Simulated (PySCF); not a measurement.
Removing an electron from `C=[CH][AlH2-][O+](C)C`

C4H11AlO.
Z-matrix (Å and degrees, PBE0-D3(BJ)/def2-SVP geometry), rows numbered from 1:
```
C 
C   1  1.3435
Al  2  1.9714  1  122.20
O   3  2.0098  2  100.99  1  -104.85
C   4  1.4201  3  118.52  2    51.71
C   4  1.4179  3  119.51  2  -160.48
H   1  1.0991  2  123.27  3  -178.60
H   1  1.0987  2  121.58  3     0.71
H   2  1.1017  1  115.51  3   178.54
H   3  1.6088  2  114.19  1     0.83
H   3  1.6041  2  119.89  1   150.27
H   5  1.1011  4  109.53  3  -150.81
H   5  1.1023  4  110.37  3    87.87
H   5  1.0973  4  106.96  3   -31.70
H   6  1.1026  4  110.53  3   -87.58
H   6  1.0968  4  107.06  3    31.94
H   6  1.1012  4  109.64  3   151.18
```

Level: wB97X-D/def2-SVPD (PySCF). Frontier orbitals with their largest atomic shares (Löwdin; up to four atoms above 4 %):

```csv
orbital,ε (eV),main atoms
HOMO−3,-11.14,"O4 33 %, Al3 12 %, H11 10 %, C2 6 %"
HOMO−2,-9.39,"C2 20 %, Al3 20 %, C1 19 %, H11 17 %"
HOMO−1,-9.21,"C2 22 %, C1 20 %, Al3 19 %, H10 16 %"
HOMO,-9.16,?
LUMO,1.58,"C1 24 %, C2 21 %, Al3 18 %, C6 5 %"
LUMO+1,1.81,"Al3 38 %, C6 10 %, C5 8 %, H15 6 %"
LUMO+2,2.48,"Al3 34 %, C2 10 %, C1 8 %, C6 8 %"
```

**Question.** What vertical ionisation energy does ΔSCF give, and how far is −ε(HOMO) from it?

**Answer.** ΔSCF: 9.36 eV (903 kJ/mol; threshold wavelength 132 nm); ⟨S²⟩ of the doublet left behind is 0.758, against 0.75 for a pure doublet. −ε(HOMO) is 9.16 eV, 0.20 eV below it. For the exact functional −ε(HOMO) would equal the first vertical ionisation energy; wB97X-D (range-separated hybrid) comes within 0.20 eV of that here.

**Question.** On which atoms does the HOMO lie?

**Answer.** C2 (alkene CH carbon) 35 %, Al3 (aluminium bonded to C, O and 2 H) 20 %, C1 (terminal =CH2 carbon) 15 %, H10 (Al–H hydrogen) 9 %, so no atom holds as much as 40 %. The HOMO−1 lies 0.05 eV lower.

**Question.** What kinetic energy would electrons from this vertical process carry with He I light (21.218 eV)?

**Answer.** 21.22 − 9.36 = 11.86 eV.

**Question.** With α = 85.9 au, estimate the like-pair dispersion coefficient by London's formula C6 = (3/4)α²I.

**Answer.** I = 0.3440 Eh, so C6 ≈ 1900 au, a rough estimate.

**Question.** What total energies stand behind the ΔSCF value?

**Answer.** E(N) = -476.34315 Eh and E(N − 1) = -475.99912 Eh at the same geometry, 0.34403 Eh apart.

Geometry: PBE0-D3(BJ)/def2-SVP, one conformer, isolated molecule.

The pairwise dispersion term of wB97X-D wasn't added to the energies; at a given geometry it leaves orbitals and properties as they are.

The TDDFT wB97X-D/def2-SVPD run behind this (17 atoms in its input) took 5.2 min of wall time on one thread (processor not recorded).
